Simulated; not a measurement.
`OBO` + `B[Si](C)(N)F` → `C[Si](N)(F)BO` + `BO`  (redistribution)

Program: an electronic-structure code. Geometries: PBE0-D4/def2-TZVP. ΔE: electronic, gas phase. CBS: MP2 limit from def2 TZ/QZ plus the TZ coupled-cluster correction, frozen cores. This one scheme is used for every species. DFT in def2-TZVPP. Each species was taken in one conformer, which may not be the lowest.

```csv
level,ΔE (kJ/mol),difference from CCSD(T)/CBS
PBE-D4,-6.8,-4.5
r2SCAN-D4,0.3,2.6
ωB97X-V,-3.1,-0.8
HF/def2-TZVPP,8.9,11.2
SCS-MP2/def2-TZVPP,-3.0,-0.7
CCSD/def2-TZVPP,-0.6,1.7
SCS-MP2/def2-QZVPP,-2.6,-0.3
HF/CBS(def2),8.8,11.1
MP2/CBS(def2),-2.5,-0.2
CCSD/CBS(def2),0.0,2.3
CCSD(T)/CBS,-2.3,0
```

Largest T1 diagnostic among the species: 0.014.

In def2-TZVPP, CCSD(T) changes the Hartree–Fock value by −11.8 kJ/mol (the triples alone add −2.4 kJ/mol) and MP2 changes it by −12.0 kJ/mol. From PBE to PBE0 (25 % exact exchange), in def2-TZVPP and without D4, ΔE moves by +4.0 kJ/mol.

CCSD(T)/CBS has its own doubt, a few kJ/mol and more with outer-core shells, so smaller differences from it don't rank the levels.

Wall-clock times of runs on species here: CCSD(T)/def2-QZVPP single point (2 runs), 23 to 37 s each. They ran on 2 threads of AMD EPYC 7R13 (where recorded), plus one NVIDIA H100 GPU for one of the runs. Some shared hosts and GPUs; development build.
